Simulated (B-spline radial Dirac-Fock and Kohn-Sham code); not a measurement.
**Characteristic X-ray lines: Rn⁴⁷⁺**

System: Rn⁴⁷⁺, [Kr] 4d3.

Input of the calculation (task.json; shells as n, l, electrons):

```json
{"items": [{
  "Z": 86,
  "q": 47,
  "cfg": [[1, 0, 2], [2, 0, 2], [2, 1, 6], [3, 0, 2], [3, 1, 6], [3, 2, 10], [4, 0, 2], [4, 1, 6], [4, 2, 3]],
  "A": 222,
  "rrms": 5.6915,
  "do": ["binding"]
}]}
```

Run with: `python xray_run.py task.json out`

Calculated with a radial atomic solver, using multi-electron Dirac-Fock with separately optimised hole states, Breit and Lamb-shift corrections added in first order. A line energy is the difference of two single-hole energies; the list is a selection of electric-dipole transitions between resolved j subshells. No correlation.

```
        line  energy (eV)  wavelength (Å)
 Kβ2' (K-N3)      98026.3         0.12648
Kβ2'' (K-N2)      97822.2         0.12674
  Kβ1 (K-M3)      94953.2         0.13057
  Kβ3 (K-M2)      94312.8         0.13146
  Kα1 (K-L3)      83784.2         0.14798
  Kα2 (K-L2)      81062.8         0.15295
 Lγ3 (L1-N3)      17685.6         0.70105
 Lγ2 (L1-N2)      17481.5         0.70923
 Lγ5 (L2-N1)      16610.7         0.74641
 Lβ3 (L1-M3)      14612.5         0.84848
 Lβ1 (L2-M4)      14392.5         0.86145
 Lβ4 (L1-M2)      13972.1         0.88737
 Lβ6 (L3-N1)      13889.3         0.89266
  Lη (L2-M1)      12932.0         0.95874
 Lα1 (L3-M5)      11803.8          1.0504
 Lα2 (L3-M4)      11671.2          1.0623
  Lℓ (L3-M1)      10210.7          1.2143
       M1-N3       4031.5          3.0754
       M1-N2       3827.4          3.2394
       M2-N1       3360.6          3.6893
```
